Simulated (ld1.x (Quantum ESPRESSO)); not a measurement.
**Pseudopotential generation for Ru (Z = 44): TM, LDA (PZ), scalar-relativistic.**

| Item | Value |
| --- | --- |
| Element | Ru (Z = 44) |
| Generator | ld1.x (Quantum ESPRESSO) 7.5 |
| Type | norm-conserving Troullier–Martins (Kleinman–Bylander form) |
| Functional | LDA (PZ) |
| Relativity | scalar-relativistic |
| Frozen core | [Kr] |
| Valence charge | 8 |
| Reference configuration | 4d7 5s1 5p0 |
| Partial waves | 5s (bound): rc 2.05 bohr; 4d (bound): rc 1.30 bohr; 5p (bound, empty): rc 3.80 bohr |
| Local potential | the p channel |
| Core correction | none |

All-electron outer shells of the reference configuration (LDA (PZ), scalar-relativistic, ld1.x):

```json
{"shell": "4s", "level (eV)": "-76.44", "outermost node (bohr)": "0.48", "outermost maximum (bohr)": "0.91"}
{"shell": "4p", "level (eV)": "-46.53", "outermost node (bohr)": "0.49", "outermost maximum (bohr)": "0.98"}
{"shell": "4d", "level (eV)": "-5.40", "outermost node (bohr)": "0.48", "outermost maximum (bohr)": "1.21"}
{"shell": "5s", "level (eV)": "-4.52", "outermost node (bohr)": "1.24", "outermost maximum (bohr)": "2.73"}
{"shell": "5p", "level (eV)": "-1.04", "outermost node (bohr)": "1.41", "outermost maximum (bohr)": "3.82"}
```

Results:

* Cutoffs needed: 60 Ry and 80 Ry (the cutoffs (Ry, on a coarse ladder) from which the occupation-weighted sum of valence levels, in a spherical-Bessel basis at the reference potential, stays within 10 and 1 mRy of its value at 400 Ry)
* Ghost test: no extra level below or beside the all-electron valence levels (s, d, p, f tested) (spherical-Bessel basis up to 400 Ry, 20 bohr box)
* Largest excitation error: -1512 meV (all-electron minus pseudo) for 4d4 5s0 5p0, out of 7 test configurations

Generation and tests took about 1.9 s on one core of a shared server CPU.
